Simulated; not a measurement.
Reactions of `FC(S)[SeH]`.

Calculated with an electronic-structure code (gas phase, PBE0-D4/def2-TZVP geometries, no zero-point term in ΔE). CBS: MP2 limit from def2 TZ/QZ plus the TZ coupled-cluster correction, frozen cores. This one scheme is used for every species, atoms too. Open shells (•) are unrestricted, without spin–orbit coupling. Spin–orbit coupling would lower the free atoms: a little for C, F, S; clearly for Se. def2 core potentials past Kr. Bonds to In, Se are less sure, by a few kJ/mol each and by 10 to 20 or more in all where they break to atoms, as the def2 sets lack core-valence functions. Scalar relativity is left out up to krypton. One conformer a species, not always the lowest.

Question: Order these by ΔE at CCSD(T)/CBS, lowest first. (Estimate.)
A. `FC(S)[SeH]` → C• + F• + 3 H• + S• + Se•
B. `FC(S)[SeH]` + `BN` → `BNC(F)S` + H₂Se
C. `FC(S)[SeH]` + `[SiH3][SeH]` → `[SeH][SiH2][SeH]` + `FCS`
D. `FC(S)[SeH]` + `F[SiH](F)F` → `F[Si](F)(F)[SeH]` + `FCS`
E. `FC(S)[SeH]` + `CO[SiH2]C` → `CO[SiH](C)[SeH]` + `FCS`
F. `FC(S)[SeH]` + `NC(=O)S` → `O=C(S)[SeH]` + `NC(F)S`
G. `FC(S)[SeH]` + `C#CO` → `OC#C[SeH]` + `FCS`
H. `FC(S)[SeH]` + `[Cl][InH][Cl]` → `[Cl][In]([Cl])[SeH]` + `FCS`

Answer: H (-1.67 eV), E (-1.37 eV), C (-1.24 eV), D (-1.08 eV), G (-0.09 eV), B (0.00 eV), F (+0.25 eV), A (+22.59 eV).

Largest T1 diagnostic: 0.015, for `NC(=O)S`.

Wall times of runs on species here (3 to 13 atoms): PBE0-D4/def2-TZVP relaxation (18 runs), 3.3 s to 1.8 min each on 2 to 4 threads, plus one NVIDIA H100 GPU for one of the runs; PBE0-D4/def2-TZVP vibrational analysis (16 runs), 4.5 s to 4.3 min each on 2 to 4 threads. They ran on various AMD EPYC, Arm Neoverse and Intel Xeon processors (where recorded). Some hosts and some GPUs were shared, so the times are rough. The program was a development build.
